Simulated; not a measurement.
Reaction (redistribution): `[SiH3]C[AsH2]` + `C[SiH2][SiH2][AlH2]` → `C[SiH2][SiH2][AsH2]` + `[AlH2][CH2][SiH3]`

Program: an electronic-structure code. Geometries: PBE0-D4/def2-TZVP. ΔE: electronic, gas phase. CBS: MP2 limit from def2 TZ/QZ plus the TZ coupled-cluster correction, frozen cores. DFT in def2-TZVPP. B3LYP here is the variant with VWN-RPA as its local correlation; programs differ in this. For As outer-core shells are correlated without core-valence functions, which leaves a few kJ/mol of doubt a bond. Scalar relativity is left out up to krypton. Each species was taken in one conformer, which may not be the lowest.

| level | ΔE (kJ/mol) |
| --- | --- |
| r2SCAN-D4 | -64.2 |
| B3LYP-D4 | -62.4 |
| PBE | -55.8 |
| r2SCAN | -64.0 |
| MP2/def2-TZVPP | -65.3 |
| CCSD/def2-TZVPP | -58.0 |
| HF/CBS(def2) | -63.0 |
| MP2/CBS(def2) | -69.8 |

(1) What does CCSD(T)/CBS give? (Best estimate.)

Largest T1 diagnostic among the species: 0.012.

Results:

(1) The calculation gave: -61.9 kJ/mol. The listed levels differ from it by -2.3, -0.5, 6.1, -2.1, -3.4, 3.9, -1.1, -7.9 kJ/mol.

CCSD(T)/CBS has its own doubt, a few kJ/mol and more with outer-core shells, so smaller differences from it don't rank the levels.

Wall times of runs on species here (10 to 13 atoms): PBE0-D4/def2-TZVPP single point (4 runs), 1.7 to 5.5 s each; CCSD(T)/def2-TZVPP single point (4 runs), 18 s to 5 min each. They ran on 2 to 4 threads of various Arm Neoverse and Intel Xeon processors. The hosts were shared, so the times are rough. The program was a development build.
